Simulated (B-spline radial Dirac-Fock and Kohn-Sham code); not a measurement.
## X-ray scattering factor of Mc

System: the free moscovium atom in the configuration [Rn] 5f14 6d10 7s2 7p3 (predicted ground configuration).

Input of the calculation (task.json; shells as n, l, electrons):

```json
{"items": [{
  "Z": 115,
  "q": 0,
  "cfg": [[1, 0, 2], [2, 0, 2], [2, 1, 6], [3, 0, 2], [3, 1, 6], [3, 2, 10], [4, 0, 2], [4, 1, 6], [4, 2, 10], [4, 3, 14], [5, 0, 2], [5, 1, 6], [5, 2, 10], [5, 3, 14], [6, 0, 2], [6, 1, 6], [6, 2, 10], [7, 0, 2], [7, 1, 3]],
  "A": 290,
  "rrms": 6.1036,
  "do": ["scatter"],
  "s": [0.0, 0.05, 0.1, 0.15, 0.2, 0.25, 0.3, 0.35, 0.4, 0.45, 0.5, 0.6, 0.7, 0.8, 0.9, 1.0, 1.1, 1.2, 1.4, 1.6, 1.8, 2.0, 2.5, 3.0, 3.5, 4.0, 5.0, 6.0],
  "pz": [0, 0.1, 0.2, 0.3, 0.4, 0.5, 0.6, 0.8, 1.0, 1.2, 1.4, 1.6, 1.8, 2.0, 2.5, 3.0, 4.0, 5.0, 7.0, 10.0, 15.0, 20.0, 30.0, 40.0, 60.0, 100.0],
  "hv_scatter": [1000, 2000, 5000, 8047.8, 10000, 17479.3, 20000, 30000, 50000, 100000, 200000, 500000, 1000000]
}]}
```

Run with: `python xray_run.py task.json out`

Ground-state iterations (step, energy in Ha, error):

```
  1 -50938.17931807 9.72e+00
  2 -50947.49047181 5.87e-01
  3 -50948.25461946 2.05e-01
  4 -50948.29993327 8.65e-02
  5 -50948.30602765 1.55e-02
  6 -50948.30653774 2.05e-03
  7 -50948.30655634 2.14e-04
  8 -50948.30655688 5.84e-05
  9 -50948.30655696 2.38e-05
 10 -50948.30655697 2.07e-06
 11 -50948.30655697 1.18e-07
```

Method: Dirac-Fock orbitals of the configuration average with a finite nucleus. Computed with a radial B-spline solver. f₀ is the Fourier transform of the spherical electron density, S the Waller-Hartree incoherent function, and s = sin θ/λ.

```csv
s (Å⁻¹),f₀,S
0,115.000,0.000
0.05,113.319,1.911
0.1,109.164,5.666
0.15,103.950,9.520
0.2,98.473,13.138
0.25,93.086,16.454
0.3,87.965,19.583
0.35,83.190,22.602
0.4,78.787,25.487
0.45,74.743,28.200
0.5,71.029,30.744
0.6,64.460,35.432
0.7,58.842,39.691
0.8,54.001,43.541
0.9,49.815,47.040
1,46.193,50.271
1.1,43.056,53.280
1.2,40.327,56.089
1.4,35.811,61.191
1.6,32.145,65.745
1.8,28.980,69.758
2,26.139,73.173
2.5,20.263,79.585
3,16.298,84.487
3.5,13.924,88.745
4,12.402,92.414
5,10.013,97.846
6,7.923,101.406
```

f₀ starts at the number of electrons, 115, and has fallen to half at s ≈ 0.73 Å⁻¹. The sum of ⟨r²⟩ over the electrons is 96.62 bohr². It fixes the forward electron scattering factor, f_e(0) = (a₀/3)Σ⟨r²⟩ = 17.043 Å.
